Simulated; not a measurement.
The bohrium ion Bh+, configuration [Rn] 5f14 6d4 7s2 (the NIST ground configuration).

All-electron calculation, Dirac Kohn-Sham, LDA (Slater exchange, Perdew-Wang correlation), spin-unpolarised, spherical densities, point nucleus; open shells fill j = l - 1/2 first. Program: a radial shooting solver on a logarithmic mesh with Libxc functionals.

Energy parts (hartree):
| part | energy |
|---|---|
| total | -41864.6769 |
| kinetic | 57826.9047 |
| electron-nucleus | -114186.9070 |
| Hartree | 15116.8402 |
| exchange-correlation | -621.5148 |

Orbitals (lengths in bohr, moments of r in powers of bohr):
orbital  occ.  eigenvalue (hartree)       <r^4>  small-component weight
1s1/2       2             -6249.265   8.201e-08                1.85e-01
2s1/2       2             -1242.276  0.00001019                4.51e-02
2p1/2       2             -1202.190   5.518e-06                4.52e-02
2p3/2       4             -893.0780  0.00001447                3.52e-02
3s1/2       2             -328.3186   0.0003654                1.57e-02
3p1/2       2             -310.4055   0.0003012                1.57e-02
3p3/2       4             -236.4189   0.0006040                1.27e-02
3d3/2       4             -210.3982   0.0003672                1.26e-02
3d5/2       6             -197.0932   0.0004405                1.20e-02
4s1/2       2             -91.26432    0.006962                6.04e-03
4p1/2       2             -82.92246    0.006841                5.93e-03
4p3/2       4             -62.22939     0.01254                4.78e-03
4d3/2       4             -49.76764     0.01210                4.56e-03
4d5/2       6             -46.28467     0.01407                4.31e-03
4f5/2       6             -29.86881     0.01205                3.96e-03
4f7/2       8             -28.86451     0.01293                3.86e-03
5s1/2       2             -22.63370      0.1054                2.22e-03
5p1/2       2             -19.06523      0.1184                2.10e-03
5p3/2       4             -13.34347      0.2195                1.64e-03
5d3/2       4              -8.30359      0.3094                1.41e-03
5d5/2       6              -7.47950      0.3662                1.31e-03
5f5/2       6              -1.70676       1.156                8.56e-04
5f7/2       8              -1.55646       1.307                8.17e-04
6s1/2       2              -3.90807       2.170                5.93e-04
6p1/2       2              -2.74122       3.171                4.98e-04
6p3/2       4              -1.71512       7.272                3.33e-04
6d3/2       4              -0.50781       37.32                1.60e-04
6d5/2       0              -0.44099       50.66                1.37e-04
7s1/2       2              -0.55021       99.95                8.64e-05

The highest occupied level is 6d3/2 at -13.818 eV. For comparison, the ionisation energy in NIST's Atomic Spectra Database is 17.5 eV (semi-empirical). In exact Kohn-Sham theory the highest level is minus the ionisation energy, but local and semilocal functionals leave it too shallow, through self-interaction and a potential that decays too fast; potentials with the right tail come closer. The density falls to 0.001 e/bohr^3 at r = 4.36 bohr. Summed over all electrons, <r^2> = 71.25 bohr^2, which gives a Langevin (diamagnetic) susceptibility term of -56.4 x 10^-6 cm^3/mol.

Beside tabulated values, note that spin-unpolarised runs miss the spin-polarisation part of the exchange energy of open shells.

Time and hardware: the calculation behind this needed 0.25 s (wall time) on one thread (processor not recorded).
